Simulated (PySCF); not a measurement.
Two species compared at the same levels of theory.

First species: C₂H₄Cl₃FSi.
SMILES: `F[SiH2]C(Cl)(Cl)CCl`

Second species: C2H10N2OSi2.
SMILES: `C[Si@](N)([SiH3])NC=O`

Levels: CAM-B3LYP/def2-SVPD for dipole moment, HOMO energy, LUMO energy, HOMO–LUMO gap, static isotropic polarisability and electronic spatial extent ⟨r²⟩ about the centre of nuclear charge; TDDFT CAM-B3LYP/def2-SVPD for lowest singlet excitation; TDA CAM-B3LYP/def2-SVPD for lowest triplet excitation (Tamm–Dancoff); GFN2-xTB for rotational constant A and rotational constant C. Geometries: GFN2-xTB. All species are isolated and taken at one optimised geometry, non-relativistic unless stated. Electronic properties by PySCF.

The conformers computed, where there is a choice (atom-mapped SMILES and torsion angles):
- `[F:1][SiH2:2][C:3]([Cl:4])([Cl:5])[CH2:6][Cl:7]`: F1–Si2–C3–Cl4 169°, Si2–C3–C6–Cl7 51°
- `[CH3:1][Si@:2]([NH2:3])([SiH3:4])[NH:5][CH:6]=[O:7]`: C1–Si2–N5–C6 125°, Si2–N5–C6–O7 -1°, H–N3–Si2–C1 174°, H–N3–Si2–C1 -53°

```json
{"property": "dipole moment", "column X": "0.29 D", "column Y": "3.75 D"}
{"property": "HOMO energy", "column X": "-10.03 eV", "column Y": "-8.38 eV"}
{"property": "LUMO energy", "column X": "0.44 eV", "column Y": "0.80 eV"}
{"property": "HOMO–LUMO gap", "column X": "10.47 eV", "column Y": "9.18 eV"}
{"property": "lowest singlet excitation", "column X": "6.69 eV", "column Y": "5.60 eV"}
{"property": "lowest triplet excitation (Tamm–Dancoff)", "column X": "6.03 eV", "column Y": "5.17 eV"}
{"property": "static isotropic polarisability", "column X": "89.0 au", "column Y": "97.9 au"}
{"property": "electronic spatial extent ⟨r²⟩ about the centre of nuclear charge", "column X": "1481 bohr²", "column Y": "1190 bohr²"}
{"property": "rotational constant A", "column X": "1.249 GHz", "column Y": "2.054 GHz"}
{"property": "rotational constant C", "column X": "0.825 GHz", "column Y": "1.158 GHz"}
```

Q: Which column belongs to which species?

A: Column X is the first species and column Y the second. The first has 11 atoms and 90 electrons, the second 17 and 72.

Q: How does each property change from the first species to the second?

A: dipole moment +3.46 D; HOMO energy +1.65 eV; LUMO energy +0.36 eV; HOMO–LUMO gap -1.29 eV; lowest singlet excitation -1.09 eV; lowest triplet excitation (Tamm–Dancoff) -0.86 eV; static isotropic polarisability +8.9 au; electronic spatial extent ⟨r²⟩ about the centre of nuclear charge -291 bohr²; rotational constant A +0.805 GHz; rotational constant C +0.333 GHz.

On the first: The principal polarisabilities are 82.8, 84.9 and 99.2 au; their mean is the isotropic value. The polarisability is 13.18 Å³ as a volume (1 au = 0.148185 Å³), or 0.99 au for each of the 90 electrons.

On the second: No computed singlet falls in the visible range (750 to 380 nm, 1.65 to 3.26 eV); S1 lies 2.34 eV above its blue end. The polarisability is 14.51 Å³ as a volume (1 au = 0.148185 Å³), or 1.36 au for each of the 72 electrons.

Of two timed runs behind this (TDDFT CAM-B3LYP/def2-SVPD; inputs of 11 to 17 atoms), the shorter took 80 s of wall time and the longer 1.8 min, on one thread of Arm Neoverse N1. The hosts were shared, so the times are rough.
